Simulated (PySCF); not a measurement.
One molecule, one basis, several functionals.

C4H5Ga.
Bonds: C1–C2 (double), C2–C3, C3–C4 (triple), C4–Ga5. Hydrogens: H6, H7 on C1; H8 on C2; H9, H10 on Ga5.

PySCF, def2-SVPD basis, density fitting, gas phase, PBE0-D3(BJ)/def2-SVP geometry; singlet excitations by full TDDFT with frozen cores, triplets by Tamm–Dancoff TDDFT and ionisation energies by ΔSCF, from the lowest of the holes tried. One functional is left out:

| functional | exact exchange (%) | HOMO energy (eV) | LUMO energy (eV) | lowest singlet excitation (eV) | lowest triplet excitation (eV) | dipole moment (D) | mean polarisability (au) | vertical ionisation energy (eV) |
| --- | --- | --- | --- | --- | --- | --- | --- | --- |
| LDA | 0 | -6.48 | -3.22 | 3.45 | 2.96 | 1.177 | 91.7 | 9.43 |
| PBE | 0 | -6.27 | -2.96 | 3.55 | 2.87 | 1.184 | 90.4 | 9.15 |
| B3LYP | 20 | -7.03 | -2.39 | 3.85 | 2.97 | 1.121 | 87.5 | 9.13 |
| BHandHLYP | 50 | -8.06 | -1.32 | 4.24 | 3.00 | 1.065 | 83.4 | 8.97 |

Predict the row of PBE0 (25 % exact exchange) by straight lines through the other rows, and check it.

| property | line | computed | computed − line | B3LYP (20 %), for comparison |
| --- | --- | --- | --- | --- |
| HOMO energy (eV) | -7.21 | -7.24 | -0.03 | -7.03 |
| LUMO energy (eV) | -2.21 | -2.15 | +0.06 | -2.39 |
| lowest singlet excitation (eV) | 3.88 | 4.00 | +0.12 | 3.85 |
| lowest triplet excitation (eV) | 2.96 | 2.96 | 0.00 | 2.97 |
| dipole moment (D) | 1.119 | 1.100 | -0.019 | 1.121 |
| mean polarisability (au) | 87.1 | 85.9 | -1.2 | 87.5 |
| vertical ionisation energy (eV) | 9.12 | 9.14 | +0.02 | 9.13 |

Which of these properties follows the share of exact exchange most closely, and which least?

Most closely the HOMO energy, least the lowest triplet excitation; the correlations over the tabulated rows are HOMO energy -0.994, LUMO energy 0.992, dipole moment -0.992, lowest singlet excitation 0.990, mean polarisability -0.987, vertical ionisation energy -0.797, lowest triplet excitation 0.731. The HOMO energy moves by -0.337 eV for every 10 %. Functionals with the same share still differ in their other parts: at 0 % LDA and PBE differ by 0.21 eV in it.

Wall time of the runs with 10 atoms in the input: TDDFT LDA/def2-SVPD, 47 s; TDDFT PBE/def2-SVPD, 64 s; TDDFT BHandHLYP/def2-SVPD, 67 s; TDDFT PBE0/def2-SVPD, 70 s; TDDFT B3LYP/def2-SVPD, 76 s. They ran on one thread of Arm Neoverse V1 or Arm Neoverse V2. Each time covers all that its run computed. The hosts were shared, so the times are rough.
